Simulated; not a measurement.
Coulomb parameter of the 5f shell of the neptunium ion Np2+ in the model configuration [Rn] 5f4 7s1, as a second difference U = [E(n + 0.5) + E(n - 0.5) - 2 E(n)] / (0.5)^2 with all orbitals relaxed. "Bare": the charge of the atom changes with n. "Screened": the 7s shell takes up the change at fixed total charge, which measures U(5f,5f) + U(7s,7s) - 2 U(5f,7s). Calculated with a radial shooting solver on a logarithmic mesh with Libxc functionals: scalar-relativistic Kohn-Sham, PBE, spin-unpolarised, spherical densities, finite nucleus; Fermi nuclear charge, rms radius 5.7436 fm.

case              configuration  E - E(n) (eV)
start              [Rn] 5f4 7s1          0.000
bare +0.5        [Rn] 5f4.5 7s1         -8.003
bare -0.5        [Rn] 5f3.5 7s1         11.189
screened +0.5  [Rn] 5f4.5 7s0.5         -1.167
screened -0.5  [Rn] 5f3.5 7s1.5          2.042

U(bare) = 12.745 eV, U(screened by 7s) = 3.499 eV, against the Slater integral F0(5f,5f) = 18.217 eV with frozen orbitals.

Time and hardware: 5 timed runs behind this took 0.16 to 0.17 s of wall time each (median 0.17 s), on one thread (processor not recorded).
